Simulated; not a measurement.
Values are calculated unless marked as measured or tabulated.
Cu2+, 27 electrons, occupied as [Ar] 3d9. Level of theory: non-relativistic Kohn-Sham, SCAN, spin-polarised, spherical densities, point nucleus; open shells are filled with parallel spins first; meta-GGA in the generalised Kohn-Sham scheme (a radial shooting solver on a logarithmic mesh with Libxc functionals).

Unscreened Slater integrals over Kohn-Sham orbitals (eV). They are taken over the spin-up orbitals.

integral,value
"F0(3d,3d)",27.977
"F2(3d,3d)",12.794
"F4(3d,3d)",7.9307
"F0(3d,3p)",30.150
"F2(3d,3p)",14.142
"G1(3d,3p)",17.466
"G3(3d,3p)",10.577
"F0(3d,3s)",30.660
"G2(3d,3s)",13.189
"F0(3p,3p)",32.894
"F2(3p,3p)",16.447
"F0(3p,3s)",33.479
"G1(3p,3s)",22.168
"F0(3s,3s)",34.118

Derived for the open shells (J is the average intra-shell exchange parameter used in DFT+U). 3d: Racah B = F2/49 - 5 F4/441 = 0.1712 eV, C = 35 F4/441 = 0.6294 eV, C/B = 3.68, F4/F2 = 0.620, J = (F2 + F4)/14 = 1.480 eV.

Time and hardware: the run behind this needed 0.13 s on one thread of Intel Xeon Platinum 8375C. The host was shared, so the time is rough.
